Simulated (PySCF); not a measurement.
B3LYP has the VWN-RPA correlation part, as in Gaussian. 

Calculation: B3LYP-D3(BJ)/def2-TZVP // PBE0-D4/def2-TZVP (PySCF).

```python
import json, numpy as np
from pyscf import gto, dft
from fastk import lowrank_exchange
atoms = """
C      1.302946    -0.139644     0.083921
O      0.155876    -0.048128     0.780827
C     -0.991054     0.194858    -0.000527
H      1.253434    -0.405247    -0.967881
H      2.168666    -0.371858     0.687304
H     -0.916684     1.160790    -0.511214
H     -1.845176     0.205366     0.674733
H     -1.128009    -0.596137    -0.747165
"""
def scf(charge, spin, dm0=None):
    mol = gto.M(atom=atoms, basis='def2-tzvp', ecp={}, charge=charge, spin=spin, verbose=4, max_memory=3780)
    mf = dft.KS(mol, xc='b3lyp').density_fit(auxbasis="def2-universal-jkfit")
    mf.disp = 'd3bj'
    mf.grids.level = 3
    mf.conv_tol = 1e-8
    mf.max_cycle = 60
    mf.kernel(dm0)
    if not mf.converged:
        mf = mf.newton().run(mf.mo_coeff, mf.mo_occ).undo_soscf()
    return mf
mf = scf(0, 1)
lowrank_exchange(mf)  # same exchange matrices as the stock routine, built faster for response steps
mo, _, stable, _ = mf.stability(return_status=True)
if not stable:
    mf.kernel(mf.make_rdm1(mo, mf.mo_occ))
e, occ = np.ravel(mf.mo_energy), np.ravel(mf.mo_occ)
ev = 27.211386245988
occupied, empty = np.sort(e[occ > 0]) * ev, np.sort(e[occ == 0]) * ev
print("highest occupied levels (eV):", np.round(occupied[-6:], 3))
print("lowest empty levels (eV):", np.round(empty[:6], 3))
res = dict(converged=bool(mf.converged), energy=mf.e_tot, dispersion=float(mf.get_dispersion()) if mf.do_disp() else 0.0, nlc=bool(mf.do_nlc()), nao=mf.mol.nao, cycles=mf.cycles,
           occupied=occupied[-8:].tolist(), empty=empty[:8].tolist(), dipole=mf.dip_moment().tolist(), s2=float(mf.spin_square()[0]),
           mulliken=mf.mulliken_pop(verbose=3)[1].tolist(), meta_lowdin=mf.mulliken_meta(verbose=3)[1].tolist())
res["spin_pop"] = mf.mulliken_spin_pop(verbose=3)[1].tolist()
json.dump(res, open("result.json", "w"))
```

Output (fastk is a local helper that only speeds up exchange builds; the second block of atomic charges is the meta-Löwdin one):

```
nuclear repulsion = 77.7673195574956
number of shells = 53
number of NR pGTOs = 178
number of NR cGTOs = 123
basis = def2-tzvp
ecp = {}

******** <class 'pyscf.df.df_jk.DFUKS'> ********
method = DFUKS
initial guess = minao
damping factor = 0
level_shift factor = 0
DIIS = <class 'pyscf.scf.diis.CDIIS'>
diis_start_cycle = 1
diis_space = 8
diis_damp = 0
SCF conv_tol = 1e-08
SCF conv_tol_grad = None
SCF max_cycles = 60
direct_scf = False
number electrons alpha = 13  beta = 12
XC library pyscf.dft.libxc version 7.1.2
    S. Lehtola, C. Steigemann, M. J. T. Oliveira, and M. A. L. Marques,  SoftwareX 7, 1–5 (2018)
XC functionals = b3lyp
    P. J. Stephens, F. J. Devlin, C. F. Chabalowski, and M. J. Frisch,  J. Phys. Chem. 98, 11623 (1994)
radial grids:
    Treutler-Ahlrichs [JCP 102, 346 (1995); DOI:10.1063/1.469408] (M4) radial grids

becke partition: Becke, JCP 88, 2547 (1988); DOI:10.1063/1.454033
grids dens level: 3
symmetrized grids: False
small_rho_cutoff = 0
tot grids = 91360
******** <class 'pyscf.df.df.DF'> ********
auxbasis = def2-universal-jkfit
Calc dispersion correction with DFTD3.
Parameters: xc=b3lyp, version=d3bj, atm=False
init E= -154.603200452034
  alpha nocc = 13  HOMO = -0.161069632687941  LUMO = 0.0150658044906784
  beta  nocc = 12  HOMO = -0.382479940123318  LUMO = -0.161069632687937

WARN: HOMO -0.161069632687941 >= LUMO -0.161069632687937

cycle= 1 E= -154.393289729848  delta_E= 0.21  |g|= 0.349  |ddm|= 1.37
  alpha nocc = 13  HOMO = -0.109743434723111  LUMO = 0.050790862318518
  beta  nocc = 12  HOMO = -0.227704900413888  LUMO = -0.00181493355634288
  HOMO = -0.109743434723  LUMO = -0.00181493355634  gap/eV = 2.93688
cycle= 2 E= -154.31251315177  delta_E= 0.0808  |g|= 0.587  |ddm|= 0.646
  alpha nocc = 13  HOMO = -0.166977802866306  LUMO = 0.0466919402021411
  beta  nocc = 12  HOMO = -0.322197738858648  LUMO = -0.0383445304161825
  HOMO = -0.166977802866  LUMO = -0.0383445304162  gap/eV = 3.50029
cycle= 3 E= -154.436234700515  delta_E= -0.124  |g|= 0.0616  |ddm|= 0.448
  alpha nocc = 13  HOMO = -0.180166555594468  LUMO = 0.0448188044429862
  beta  nocc = 12  HOMO = -0.324486247332409  LUMO = -0.0468354520885299
  HOMO = -0.180166555594  LUMO = -0.0468354520885  gap/eV = 3.62812
cycle= 4 E= -154.437545915486  delta_E= -0.00131  |g|= 0.0211  |ddm|= 0.0502
  alpha nocc = 13  HOMO = -0.175084988985148  LUMO = 0.0459038210970242
  beta  nocc = 12  HOMO = -0.320123086969822  LUMO = -0.0401311247736409
  HOMO = -0.175084988985  LUMO = -0.0401311247736  gap/eV = 3.67228
cycle= 5 E= -154.43777136127  delta_E= -0.000225  |g|= 0.00529  |ddm|= 0.0188
  alpha nocc = 13  HOMO = -0.176557706366129  LUMO = 0.0458635038835027
  beta  nocc = 12  HOMO = -0.320701811893812  LUMO = -0.0405405098833711
  HOMO = -0.176557706366  LUMO = -0.0405405098834  gap/eV = 3.70122
cycle= 6 E= -154.437786387175  delta_E= -1.5e-05  |g|= 0.00119  |ddm|= 0.0061
  alpha nocc = 13  HOMO = -0.176466404475949  LUMO = 0.0458774756379263
  beta  nocc = 12  HOMO = -0.320549873380244  LUMO = -0.0401453197296142
  HOMO = -0.176466404476  LUMO = -0.0401453197296  gap/eV = 3.70949
cycle= 7 E= -154.437787484443  delta_E= -1.1e-06  |g|= 0.000707  |ddm|= 0.00158
  alpha nocc = 13  HOMO = -0.176530630138334  LUMO = 0.0459225800506182
  beta  nocc = 12  HOMO = -0.320478832668361  LUMO = -0.040134738423081
  HOMO = -0.176530630138  LUMO = -0.0401347384231  gap/eV = 3.71152
cycle= 8 E= -154.437787772809  delta_E= -2.88e-07  |g|= 0.000216  |ddm|= 0.000704
  alpha nocc = 13  HOMO = -0.176540563660925  LUMO = 0.0459095905742224
  beta  nocc = 12  HOMO = -0.320491535678478  LUMO = -0.0401313667074454
  HOMO = -0.176540563661  LUMO = -0.0401313667074  gap/eV = 3.71188
cycle= 9 E= -154.437787802552  delta_E= -2.97e-08  |g|= 4.79e-05  |ddm|= 0.000235
  alpha nocc = 13  HOMO = -0.176542092703645  LUMO = 0.0459132070317949
  beta  nocc = 12  HOMO = -0.320495454323865  LUMO = -0.0401345279451348
  HOMO = -0.176542092704  LUMO = -0.0401345279451  gap/eV = 3.71184
cycle= 10 E= -154.437787804442  delta_E= -1.89e-09  |g|= 7.7e-06  |ddm|= 6.58e-05
  alpha nocc = 13  HOMO = -0.176540565119282  LUMO = 0.0459125890179131
  beta  nocc = 12  HOMO = -0.320495576644781  LUMO = -0.0401338823860513
  HOMO = -0.176540565119  LUMO = -0.0401338823861  gap/eV = 3.71181
Extra cycle  E= -154.437787804488  delta_E= -4.67e-11  |g|= 4.94e-06  |ddm|= 1.43e-05
converged SCF energy = -154.437787804488  <S^2> = 0.75361314  2S+1 = 2.0036099
uhf_internal: lowest eigs of H = [0.3538031  0.40380157 0.41797764]
<class 'pyscf.df.df_jk.DFUKS'> wavefunction is stable in the internal stability analysis
highest occupied levels (eV): [-10.741  -9.763  -9.329  -9.277  -8.721  -4.804]
lowest empty levels (eV): [-1.092  1.216  1.249  2.114  2.19   2.3  ]
Calc dispersion correction with DFTD3.
Parameters: xc=b3lyp, version=d3bj, atm=False
Dipole moment(X, Y, Z, Debye): -0.87937, -0.15807, -0.98028
 ** Mulliken atomic charges   ( Nelec_alpha | Nelec_beta ) **
charge of  0C =     -0.16502  (     3.53781      2.62721 )
charge of  1O =     -0.23439  (     4.18380      4.05059 )
charge of  2C =     -0.16196  (     3.07154      3.09041 )
charge of  3H =      0.09619  (     0.43756      0.46625 )
charge of  4H =      0.11898  (     0.42572      0.45531 )
charge of  5H =      0.11382  (     0.45374      0.43243 )
charge of  6H =      0.12416  (     0.43750      0.43834 )
charge of  7H =      0.10822  (     0.45232      0.43945 )
 ** Mulliken pop alpha/beta on meta-lowdin orthogonal AOs **
 ** Mulliken atomic charges   ( Nelec_alpha | Nelec_beta ) **
charge of  0C =     -0.15459  (     3.50913      2.64547 )
charge of  1O =     -0.29349  (     4.22594      4.06755 )
charge of  2C =     -0.11143  (     3.05246      3.05897 )
charge of  3H =      0.09977  (     0.44135      0.45888 )
charge of  4H =      0.12500  (     0.42700      0.44800 )
charge of  5H =      0.10591  (     0.45424      0.43985 )
charge of  6H =      0.12738  (     0.43601      0.43660 )
charge of  7H =      0.10145  (     0.45387      0.44468 )
 ** Mulliken Spin Density (per atom)  **
spin density of  0 C =      0.91060
spin density of  1 O =      0.13321
spin density of  2 C =     -0.01887
spin density of  3 H =     -0.02869
spin density of  4 H =     -0.02959
spin density of  5 H =      0.02131
spin density of  6 H =     -0.00085
spin density of  7 H =      0.01287
```

Cost: around 100 core-seconds (rough).
